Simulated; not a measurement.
Competing steps

Reactants: C₂H₆BCl ([CH3][B]([CH3])[Cl]) (brackets give SMILES or just the links). Saddle points were found for several chosen steps; others may exist. Gas-phase electronic energies, without zero-point energy, by CCSD(T) at an estimated basis limit (MP2 extrapolated from triple and quadruple zeta, plus CCSD(T) − MP2 in triple zeta); the program, def2-TZVPP and QZVPP, frozen cores, on PBE0-D4/def2-TZVP structures. Extrapolation: Hartree–Fock as exp(−7.88 √X), correlation as X^−2.97. No counterpoise correction.

Question: Rank the steps by the energy of their saddle points, lowest first, and give each saddle's height above the lowest. (Judge from chemistry; the value comes from the calculation.)
A. 1,2-elimination, to CH₂BCl ([CH2][B][Cl]) + CH₄ (breaks or loosens B–C, C–H; forms C–H)
B. 1,2-elimination, to C₂H₅B ([CH2][B][CH3]) + HCl (breaks or loosens B–Cl, C–H; forms Cl–H)

Answer: The calculation gives: A (0.000 eV), B (0.107 eV). Heights count from the lowest.

The lowest of these saddles lies at 3.118 eV relative to the reactant.

Question: Does the lowest of these saddles lead to the lowest end structure (the products still in contact)? (A judgement: the text doesn't fix the answer.)

Answer: By the calculation: Yes. Relative to the reactant, the ends lie at 2.314 (CH₂BCl ([CH2][B][Cl]) + CH₄); 2.799 (C₂H₅B ([CH2][B][CH3]) + HCl) eV.

T1 diagnostic: at most 0.012.

For scale, one of the runs: CCSD(T)/def2-TZVPP, 219 basis functions, launched by `dft run in.yaml --threads 4 --pin off --events-out ev --progress --plain --max-ram 9574MiB`. The run took 58 s on 4 CPU threads of an Arm Neoverse V1 (shared host), with 3.4 GiB of host memory at its peak.
